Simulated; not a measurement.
In2+, configuration [Ar] 3d10 4s2 4p5.75 4d10 5s1 5p0.25 (fractional occupations, a model configuration). Method: scalar-relativistic Kohn-Sham, PBE, spin-unpolarised, spherical densities, point nucleus; computed with a radial shooting solver on a logarithmic mesh with Libxc functionals.

X-ray form factor f0, the Fourier transform of the density (f0(0) = 47):

sin(theta)/lambda (1/angstrom),f0 (electrons)
0.05,46.392
0.1,44.721
0.15,42.339
0.2,39.610
0.25,36.802
0.3,34.083
0.4,29.253
0.5,25.433
0.6,22.560
0.8,18.727
1,16.028
1.25,13.076
1.5,10.499
2,7.099

The calculation behind this needed 0.14 s (wall time) on one thread (processor not recorded).
